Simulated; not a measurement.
Two members of one family (Series AgX(CO)), computed with an electronic-structure code in the gas phase; def2 core potentials for Ag, no spin–orbit coupling. The two geometries come from different levels. Binding counts from free atoms in the multiplicity of their measured ground term, without zero-point energy. Names give formal oxidation states. A dash marks a value that wasn't run or was left out as unsound. The structures are stationary points that may keep the symmetry of their start.

First: Ag(CO)(vinyl) (singlet, charge 0, r2SCAN-D4/def2-SVP geometry).

```xyz
8

Ag    0.3644    0.9533    0.5557
C     0.2479    2.7469    1.4515
O     0.1612    3.7640    1.9480
C     0.4595   -0.8696   -0.3679
C    -0.5860   -1.5426   -0.8881
H     1.4367   -1.3712   -0.4646
H    -1.6136   -1.1581   -0.8601
H    -0.4700   -2.5228   -1.3746
```

```tsv
level	HOMO (eV)	LUMO (eV)	gap (eV)	vertical IE (eV)	binding per atom (eV)
PBE-D4/def2-TZVP	-5.55	-3.26	2.30	8.50	4.37
PBE-D4/def2-TZVPD	-5.57	-3.28	2.29	–	4.37
revPBE-D4/def2-TZVP	-5.47	-3.16	2.31	–	4.24
r2SCAN-D4/def2-TZVP	-5.69	-3.10	2.59	8.45	4.23
PBE0-D4/def2-TZVP	-6.52	-2.32	4.20	8.45	4.20
```

Metal–donor distances: 2 × C 2.01 to 2.05 Å.

Second: Ag(CO)(OMe) (singlet, charge 0, B3LYP-D4/def2-SVP geometry).

```xyz
8

Ag    1.133   -0.484   -0.411
C     2.393   -1.974   -0.750
O     3.078   -2.858   -0.925
O    -0.059    1.047   -0.108
C    -1.341    1.052    0.427
H    -2.079    0.472   -0.172
H    -1.728    2.091    0.472
H    -1.397    0.654    1.466
```

Task: Estimate the same table for the second.

Result: 
```csv
level,HOMO (eV),LUMO (eV),gap (eV),vertical IE (eV),binding per atom (eV)
PBE-D4/def2-TZVP,-5.15,-3.17,1.99,8.38,4.13
PBE-D4/def2-TZVPD,-5.20,-3.20,1.99,–,4.13
revPBE-D4/def2-TZVP,-5.06,-3.06,2.00,–,3.99
r2SCAN-D4/def2-TZVP,-5.31,-3.04,2.27,8.27,3.99
PBE0-D4/def2-TZVP,-6.25,-2.33,3.92,8.19,3.93
```

Metal–donor distances: 1 × C 1.98 Å, 1 × O 1.96 Å.

Wall-clock times with 8 atoms in the input: revPBE-D4/def2-TZVP single point (2 runs), 1.2 to 1.4 s each; PBE-D4/def2-TZVP single point (5 runs), 1.2 to 7 s each; PBE-D4/def2-TZVPD single point (4 runs), 1.8 to 9 s each; PBE0-D4/def2-TZVP single point (5 runs), 2.2 to 12 s each; r2SCAN-D4/def2-TZVP single point (5 runs), 2.5 to 16 s each; r2SCAN-D4/def2-SVP relaxation, 25 s; B3LYP-D4/def2-SVP relaxation, 26 s. They ran on 4 threads of Arm Neoverse V2. Each time covers all that its run computed. The hosts were shared with other jobs. The program was a development build.
